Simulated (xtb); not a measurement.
Species: C2H3BO, SMILES `OB1C=C1` (charge 0, multiplicity 1).

**Question.** Give a relaxed geometry from GFN2-xTB (xtb 6.7.1).

**Answer.** One answer among several that fit: the end point of this relaxation (other conformers can exist; outside a Z-matrix the atoms follow the SMILES, hydrogens last).
Bonds (Å): O1–B2 1.338, O1–H5 0.957, B2–C3 1.489, B2–C4 1.497, C3–C4 1.356, C3–H6 1.072, C4–H7 1.073. Bond angles (°): B2–O1–H5 116.2, O1–B2–C3 151.9, O1–B2–C4 154.1, C3–B2–C4 54.0, B2–C3–C4 63.3, B2–C3–H6 159.8, C4–C3–H6 136.9, B2–C4–C3 62.7, B2–C4–H7 161.3, C3–C4–H7 136.0.
